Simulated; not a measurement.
All-electron atom: the molybdenum ion Mo4+ in [Kr] 4d2.

All-electron calculation, Dirac Kohn-Sham, PBE, spin-unpolarised, spherical densities, finite nucleus; open shells fill j = l - 1/2 first; Fermi nuclear charge, rms radius 4.4091 fm. Program: a radial shooting solver on a logarithmic mesh with Libxc functionals.

Energy parts (hartree):
part                       energy
total                 -4045.90365
kinetic                4195.45699
electron-nucleus      -9708.14365
Hartree                1589.02003
exchange-correlation   -122.23701

Orbitals (lengths in bohr, moments of r in powers of bohr):
orbital	occ.	eigenvalue (hartree)	<r^4>	<r>
1s1/2	2	-729.8862	7.209e-06	0.03517
2s1/2	2	-104.6189	0.001334	0.1534
2p1/2	2	-96.38698	0.0008860	0.1308
2p3/2	4	-92.47122	0.0009920	0.1353
3s1/2	2	-19.29154	0.06869	0.4285
3p1/2	2	-16.15968	0.07115	0.4232
3p3/2	4	-15.51436	0.07818	0.4337
3d3/2	4	-9.98092	0.08155	0.4129
3d5/2	6	-9.85864	0.08407	0.4163
4s1/2	2	-4.08628	2.655	1.088
4p1/2	2	-3.17523	3.806	1.176
4p3/2	4	-3.07719	4.148	1.202
4d3/2	2	-1.70683	11.85	1.513
4d5/2	0	-1.69491	12.15	1.523
5s1/2	0	-1.34424	70.72	2.522
5p1/2	0	-1.10084	111.6	2.821
5p3/2	0	-1.08189	118.6	2.866

The highest occupied level is 4d3/2 at -46.445 eV. The electron density at the nucleus is 9.087e+04 e/bohr^3. For comparison, the ionisation energy in NIST's Atomic Spectra Database is 54.42 eV (semi-empirical). In exact Kohn-Sham theory the highest level is minus the ionisation energy, but local and semilocal functionals leave it too shallow, through self-interaction and a potential that decays too fast; potentials with the right tail come closer. Summed over all electrons, <r^2> = 21.70 bohr^2, which gives a Langevin (diamagnetic) susceptibility term of -17.2 x 10^-6 cm^3/mol.

Beside tabulated values, note that spin-unpolarised runs miss the spin-polarisation part of the exchange energy of open shells.

Cost: the run behind this took 0.08 s (wall time) on one thread (processor not recorded).
